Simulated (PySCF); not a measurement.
## How methods differ on the ionisation energy of Cf⁷⁷⁺

Cf⁷⁷⁺ [Ar] 3d3 (4F) → Cf⁷⁸⁺ [Ar] 3d2 (3F), as a difference of total energies. Calculation: PySCF 2.14, in an uncontracted even-tempered set (16 s from 27 bohr⁻², ratio 2.5; 13 p from 35 bohr⁻², ratio 2.5; 7 d from 35 bohr⁻², ratio 2.5; 4 f from 120 bohr⁻², ratio 2.7; 3 g from 190 bohr⁻², ratio 2.7); scalar relativity by spin-free X2C-1e. Correlated levels: outer shells: [Ne] frozen; virtual orbitals above 40 to 60 times the deepest correlated orbital energy dropped. The calculations carry no spin-orbit coupling.

```
                method  ionisation energy (eV)
                   UHF                 10194.4
                   LDA                 10191.0
                   PBE                 10191.8
                  PBE0                 10192.9
                r2SCAN                 10195.4
                  BLYP                 10192.3
                revPBE                 10191.8
    MP2 (outer shells)                 10194.5
SCS-MP2 (outer shells)                 10194.1
```

Spin-orbit coupling is strong in these open shells (close to jj coupling). The scalar numbers leave it out and a first-order estimate fails, so it can dominate the gap to the real levels.

Breit and QED terms and the two-electron picture change are absent.

For comparison: 10330 ± 120 eV (theoretical estimate listed by NIST; NIST Atomic Spectra Database, ionization energies).
